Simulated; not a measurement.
Values are calculated unless marked as measured or tabulated.
Problem. Species: U. Configuration: [Rn] 5f2.5 6d2 7s1 7p0.5 (fractional occupations, a model configuration). Level of theory: scalar-relativistic Kohn-Sham, r2SCAN, spin-polarised, spherical densities, finite nucleus; open shells are filled with parallel spins first (spin-orbit coupling, left out, can overturn this in heavy ions); meta-GGA in the generalised Kohn-Sham scheme; Fermi nuclear charge, rms radius 5.8571 fm (a radial shooting solver on a logarithmic mesh with Libxc functionals). Some entries of the table are withheld. Estimate them.

orbital  occ.  eigenvalue (hartree)  <r> (bohr)  <1/r> (bohr^-1)
1s up       1             -4264.861     0.01366            122.6
1s down     1             -4264.861     0.01366            122.6
2s up       1             -798.8733     0.05732            28.91
2s down     1             -798.8719     0.05732            28.91
2p up       3             -664.0597     0.05340            24.15
2p down     3             -664.0585     0.05340            24.15
3s up       1             -202.3246      0.1478            10.67
3s down     1             -202.3127      0.1478            10.67
3p up       3             -164.7579      0.1520            9.328
3p down     3             -164.7455      0.1520            9.328
3d up       5             -131.9831      0.1384            8.645
3d down     5             -131.9731      0.1384            8.645
4s up       1             -51.93803      0.3201            4.649
4s down     1             -51.93101      0.3202            4.648
4p up       3             -39.61888      0.3445            4.098
4p down     3             -39.61386      0.3446            4.097
4d up       5             -27.12429      0.3578            3.699
4d down     5             -27.11819      0.3578            3.698
4f up       7             -13.90524      0.3547            3.351
4f down     7             -13.89388      0.3547            3.351
5s up       1             -11.65252      0.6695            2.083
5s down     1             -11.61353      0.6684            2.088
5p up       3              -7.86125      0.7523            1.802
5p down     3              -7.80746      0.7508            1.807
5d up       5              -3.80910      0.8830            1.497
5d down     5              -3.73960      0.8808            1.502
6s up       1              -1.87282       1.473           0.8955
6s down     1              -1.79918       1.477           0.8924
6p up       3              -0.94758       1.813           0.7134
6p down     3              -0.87282       1.799           0.7171
7s up       1              -0.19909       3.925              (1)
5f up     2.5              -0.19656       1.453              (2)
6d up       2              -0.13107       3.085           0.4200
5f down     0              -0.10594       1.426              (3)
7p up     0.5              -0.06162       5.547           0.2255

Solution. 
(1) 7s up <1/r> (bohr^-1): 0.3200
(2) 5f up <1/r> (bohr^-1): 0.9287
(3) 5f down <1/r> (bohr^-1): 0.9419

Timing: the calculation behind this needed 0.23 s on one thread (processor not recorded).
